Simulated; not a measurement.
A nudged elastic band was laid between two geometries of GaH3O + H2 (7 atoms, charge 0, multiplicity 1).

The calculation used RKS B3LYP-D4/def2-SVP.

```json
{
 "movable images": "5",
 "climbing image": "yes",
 "spring": "5.0 eV/Å²",
 "optimiser": "quadratic models (default)",
 "start path": "through a guess of the saddle point",
 "force threshold": "0.05 eV/Å",
 "iteration limit": "60",
 "end points": "relaxed"
}
```

First end point:

```xyz
7
Properties=species:S:1:pos:R:3
Ga -0.052 -0.350 0.037
O -0.005 -0.507 1.828
H -0.871 -0.507 2.257
H 1.366 -0.359 -0.613
H -1.456 -0.242 -0.657
H 0.118 2.693 0.903
H 0.139 2.134 1.420
```

Last end point:

```xyz
7
Properties=species:S:1:pos:R:3
Ga 0.010 0.478 -0.227
O -0.008 0.110 1.944
H -0.881 -0.214 2.211
H 1.355 -0.245 -0.614
H -1.370 -0.257 -0.476
H -0.006 2.059 -0.101
H 0.139 0.931 2.438
```

(1) Which bonds break or form, and what moves?

(2) Give the energies along the band, and the barrier.

(3) What is the geometry of the highest image?

(4) What are the harmonic wavenumbers there?

## Answers

(1) Bonds broken: H6–H7. Bonds formed: Ga1–H6, O2–H7. GaH3O + H2 becomes GaH5O.

(2) The forces met the threshold. The highest image is number 3 of 0 to 6, 0.88 eV above the first end and 1.03 eV above the last; the last end lies 0.15 eV below the first. A vibrational analysis at the climbing image gives one clearly imaginary mode, 1211i cm⁻¹: a first-order saddle point. The orbitals stay closed-shell, which can raise the energy where a bond breaks towards radicals; this wasn't checked here.

| image | path coordinate (Å) | energy (eV) | H6–H7 (Å) | Ga1–H6 (Å) | O2–H7 (Å) |
| --- | --- | --- | --- | --- | --- |
| 0 | 0.00 | 0.00 | 0.76 | 3.17 | 2.68 |
| 1 | 0.55 | 0.03 | 0.76 | 2.65 | 2.44 |
| 2 | 1.11 | 0.27 | 0.78 | 2.24 | 1.91 |
| 3 | 1.66 | 0.88 | 1.00 | 1.87 | 1.32 |
| 4 | 2.16 | 0.18 | 1.54 | 1.65 | 1.00 |
| 5 | 2.65 | -0.09 | 2.16 | 1.60 | 0.97 |
| 6 | 3.15 | -0.15 | 2.78 | 1.59 | 0.97 |

(3) 
```xyz
7
Properties=species:S:1:pos:R:3
Ga 0.002 0.156 -0.035
O 0.024 0.011 1.937
H -0.822 -0.221 2.347
H 1.414 -0.143 -0.619
H -1.427 -0.060 -0.631
H 0.043 1.873 0.699
H 0.005 1.248 1.477
```

(4) 1211i, 428, 455, 520, 618, 696, 725, 756, 825, 1360, 1703, 1852, 1983, 2013, 3807 cm⁻¹.

Time of the run: 99 s on 1 thread of Arm Neoverse V1, with other jobs on the host, peak memory 0.14 GiB.
